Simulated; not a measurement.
The numbers below are computed, except where a source is named.
Correlation energies from several functionals, in hartree. Species: Bi [Hg] 6p3; Xe [Xe]; Mc [Rn] 5f14 6d10 7s2 7p3. Level of theory: non-relativistic Kohn-Sham, exchange-only LDA, spin-polarised, spherical densities, point nucleus (a radial shooting solver on a logarithmic mesh with Libxc functionals). Every spin shell is full or empty, so the densities are truly spherical. Functionals are evaluated on that one density, not self-consistently.

functional,Bi,Xe,Mc
PW92,-8.6243,-5.1757,-12.514
VWN5,-8.6596,-5.1976,-12.562
Chachiyo,-8.5299,-5.1083,-12.392
P86,-5.7179,-3.3047,-8.5116
PW91,-5.4563,-3.1437,-8.1322
TPSS,-5.0824,-2.9149,-7.6055
revTPSS,-5.1261,-2.9506,-7.6583
SCAN,-5.1217,-2.9059,-7.6689
r2SCAN,-5.1394,-2.9246,-7.6707
Tao-Mo,-4.9721,-2.8146,-7.4805

Cost: 3 timed runs behind this took 0.3 to 0.53 s of wall time each, on one thread (processor not recorded).
